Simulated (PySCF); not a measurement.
**Pu³⁺ (plutonium, charge +3) across methods**

[Rn] 5f5, one real determinant. Calculation: PySCF 2.14, in cc-pVDZ-X2C (9s8p6d4f1g, 100 functions); the spin-free X2C one-electron Hamiltonian (Gaussian nucleus).

| method | E (hartree) | mean ε 6p α (eV) | mean ε 6p β (eV) | mean ε 5f α (eV) | Σ⟨r²⟩ (bohr²) | ⟨S²⟩ |
| --- | --- | --- | --- | --- | --- | --- |
| PBE0 | -29572.91 | -50.692 | -48.304 | -31.437 | 51.02 | 8.752 |
| PBE | -29573.65 | -48.760 | -46.617 | -29.426 | 51.14 | 8.752 |
| r2SCAN | -29572.85 | -49.409 | -47.133 | -29.724 | 51.06 | 8.753 |
| UHF | -29564.90377 | -55.392 | -51.904 | -36.514 | 51.01 | 8.756 |

**Question.** Estimate the same row for LDA.

**Answer.** E (hartree) = -29556.54; mean ε 6p α (eV) = -48.981; mean ε 6p β (eV) = -46.983; mean ε 5f α (eV) = -29.501; Σ⟨r²⟩ (bohr²) = 51.14; ⟨S²⟩ = 8.751.

⟨L²⟩ = 24.01 against 30 for a pure H term, so this real determinant mixes terms. Spin-orbit coupling, absent here, splits the open shell strongly.
